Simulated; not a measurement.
Spin states of ZrO, started linear. Each multiplicity (1, 3, 5) was relaxed separately from this start (or a copy with other small noise):

```xyz
2

Zr    -0.0013     0.0157    -1.0692
O      0.0013    -0.0157     1.0692
```

Charge 0. Energies are electronic, without zero-point terms. Only these multiplicities were tried. The multiplicity alone is fixed; the spatial state is the one that the search reached.

Results with r2SCAN/def2-TZVP with def2 ECPs (unrestricted):

```json
[
 {"state": "broken-symmetry M_S = 0 state", "ΔE (kcal/mol)": "0.9", "<S²>": "0.85", "point group": "C∞v", "bonding": "same bonds", "Hessian": "minimum"},
 {"state": "triplet", "ΔE (kcal/mol)": "0.0", "<S²>": "2.01", "point group": "C∞v", "bonding": "same bonds", "Hessian": "minimum"},
 {"state": "quintet", "ΔE (kcal/mol)": "83.7", "<S²>": "6.00", "point group": "C∞v", "bonding": "same bonds", "Hessian": "minimum"}
]
```

- broken-symmetry M_S = 0 state: Bond lengths (Å): Zr1–O2 1.727.
- triplet: Distances (Å): Zr1–O2 1.735.
- quintet: Bonds (Å): Zr1–O2 2.002.

Spin–orbit coupling is left out, which matters for heavy atoms.
broken-symmetry M_S = 0 state: With <S²> = 0.85, this M_S = 0 solution mixes singlet and triplet and is not a pure singlet.
